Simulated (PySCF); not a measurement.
## A run with a changed setting

The sound run of Ac(OH)3 (singlet) uses PySCF 2.14.0, RKS PBE0, Ac Stuttgart RSC 1997 with ECP60, O def2-SVP, H def2-SVP; non-relativistic Hamiltonian with scalar-relativistic core potentials where named; density fitting; no spin-orbit coupling, grid (50, 194), threshold 1e-8 and 55 cycles at the relaxed geometry:
```xyz
7

Ac    0.0000    0.0000   -0.5513
O     2.1397    0.0000    0.0596
H     3.0076    0.0000    0.4653
O    -1.0698    1.8530    0.0596
H    -1.5038    2.6047    0.4653
O    -1.0698   -1.8530    0.0596
H    -1.5038   -2.6047    0.4653
```
This run, with dm0 from free metal ions and neutral atoms, differs:

```python
mol = gto.M(atom='''
Ac    -0.00000    -0.00000    -0.55132
O      2.13967    -0.00001     0.05964
H      3.00762    -0.00001     0.46526
O     -1.06983     1.85301     0.05964
H     -0.52104     0.90247    -0.19909
O     -1.06984    -1.85301     0.05964
H     -1.50382    -2.60467     0.46526''',
    basis={'Ac': 'Stuttgart RSC 1997', 'O': 'def2-SVP', 'H': 'def2-SVP'},
    ecp={'Ac': 'Stuttgart RSC 1997'},
    charge=0, spin=0)
mf = dft.RKS(mol, xc='PBE0')
mf.grids.atom_grid = (50, 194)  # f atoms: unpruned, at least (60, 302)
mf = mf.density_fit()  # fitting sets: Ac AutoAux, O def2-universal-JKFIT, H def2-universal-JKFIT
mf.conv_tol = 1e-08; mf.max_cycle = 77
mf.kernel(dm0)
mf.nuc_grad_method().kernel()
```

What was changed, and how did it end?

One atom was put far too close to the first. It converged in 10 cycles, 17.728 eV from the sound run, largest force component 50.77 eV/Å. The cycle limit differs too. These settings are unsound on purpose: the numbers aren't the compound's.
```
init E= -607.630094556824
cycle= 1 E= -602.186577636725  delta_E= 5.44  |g|= 0.313  |ddm|= 3.49
cycle= 2 E= -602.200255011058  delta_E= -0.0137  |g|= 0.215  |ddm|= 0.781
cycle= 3 E= -602.202818718045  delta_E= -0.00256  |g|= 0.18  |ddm|= 0.312
cycle= 4 E= -602.208370255467  delta_E= -0.00555  |g|= 0.0637  |ddm|= 0.182
cycle= 5 E= -602.209155198136  delta_E= -0.000785  |g|= 0.0198  |ddm|= 0.0652
...
cycle= 8 E= -602.20923657319  delta_E= -1.14e-07  |g|= 0.000187  |ddm|= 0.00371
cycle= 9 E= -602.209236583957  delta_E= -1.08e-08  |g|= 5.73e-05  |ddm|= 0.000419
cycle= 10 E= -602.209236584991  delta_E= -1.03e-09  |g|= 9.35e-06  |ddm|= 0.000345
Extra cycle  E= -602.209236584938  delta_E= 5.28e-11  |g|= 1.96e-05  |ddm|= 3.4e-05
converged SCF energy = -602.209236584938
```

Run from Python with OMP_NUM_THREADS=4; the lines above give its settings.
It took 6.4 s on 4 threads of Arm Neoverse V1, with other jobs on the host.
